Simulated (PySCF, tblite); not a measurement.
Isomers of [C5H5P2]- (charge -1), one GFN2-xTB conformer each. Single-point energies are computed at PBE0/pcSseg-1 (PySCF, gas phase, no added dispersion term), electronic only.

```tsv
SMILES	GFN2-xTB relative energy (kJ/mol)
C=Cc1cpc[p-]1	0.0
C=Cc1pcc[p-]1	2.7
```

Conformers: `[CH2:1]=[CH:2][c:3]1[cH:4][p:5][cH:6][p-:7]1` (charge -1) with C1–C2–C3–C4 0°; `[CH2:1]=[CH:2][c:3]1[p:4][cH:5][cH:6][p-:7]1` (charge -1) with C1–C2–C3–P4 180°.

Problem. What does PBE0/pcSseg-1 give for the same structures?

Solution. 
```tsv
SMILES	PBE0/pcSseg-1 E (Eh)	PBE0/pcSseg-1 (kJ/mol)	GFN2-xTB (kJ/mol)	point group
C=Cc1cpc[p-]1	-875.72185	0.0	0.0	Cs
C=Cc1pcc[p-]1	-875.72010	4.6	2.7	Cs
```

Both levels put the same isomer lowest. Neighbours under 21 kJ/mol apart (C=Cc1cpc[p-]1 and C=Cc1pcc[p-]1) can change places with a better method, another conformer or zero-point energy.

Problem. What happens when harmonic zero-point energies from GFN2-xTB frequencies are added?

Solution. 
| SMILES | ZPE (kJ/mol) | electronic (kJ/mol) | with ZPE (kJ/mol) |
| --- | --- | --- | --- |
| C=Cc1cpc[p-]1 | 211.3 | 0.0 | 0.0 |
| C=Cc1pcc[p-]1 | 210.8 | 4.6 | 4.1 |

The zero-point energies span 0.5 kJ/mol. The order is unchanged.

Wall time of the runs with 12 atoms in the input: PBE0/pcSseg-1 NMR shielding in PySCF (2 runs), 16 to 21 s each. They ran on one thread of Arm Neoverse V1 or Arm Neoverse V2. Each time covers all that its run computed. The hosts were shared, so the times are rough.
